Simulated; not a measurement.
Task: The mean radii <r> (bohr) of the occupied orbitals of an atom or ion are listed with their occupations. All-electron calculation, non-relativistic Kohn-Sham, LDA (Slater exchange, Perdew-Zunger correlation), spin-polarised, spherical densities, point nucleus. Program: a radial shooting solver on a logarithmic mesh with Libxc functionals.

| orbital | occ. | <r> |
|---|---|---|
| 1s up | 1 | 0.01740 |
| 1s down | 1 | 0.01740 |
| 2s up | 1 | 0.07297 |
| 2s down | 1 | 0.07297 |
| 2p up | 3 | 0.06156 |
| 2p down | 3 | 0.06156 |
| 3s up | 1 | 0.1826 |
| 3s down | 1 | 0.1826 |
| 3p up | 3 | 0.1734 |
| 3p down | 3 | 0.1734 |
| 3d up | 5 | 0.1506 |
| 3d down | 5 | 0.1506 |
| 4s up | 1 | 0.3944 |
| 4s down | 1 | 0.3944 |
| 4p up | 3 | 0.3951 |
| 4p down | 3 | 0.3951 |
| 4d up | 5 | 0.3945 |
| 4d down | 5 | 0.3945 |
| 4f up | 7 | 0.3895 |
| 4f down | 7 | 0.3894 |
| 5s up | 1 | 0.8357 |
| 5s down | 1 | 0.8354 |
| 5p up | 3 | 0.8792 |
| 5p down | 3 | 0.8790 |
| 5d up | 5 | 1.006 |
| 5d down | 4 | 1.006 |
| 6s up | 1 | 1.863 |
| 6s down | 1 | 1.867 |
| 6p up | 3 | 2.089 |
| 6p down | 2 | 2.094 |
| 7p up | 1 | 4.753 |

Name the element and its charge. Open shells, if any, are filled with parallel spins first.

Result: Z = 87, francium, charge +2: Fr2+ in [Xe] 4f14 5d9 6s2 6p5 7p1. The 1s radius gives Z: for a bare nucleus <r> = 1.5/Z, 0.01724 bohr for Z = 87, and screening makes it slightly larger (0.01740 here). The occupations add up to 85, and the charge is Z minus that.

The calculation behind this needed 0.23 s of wall time on one thread (processor not recorded).
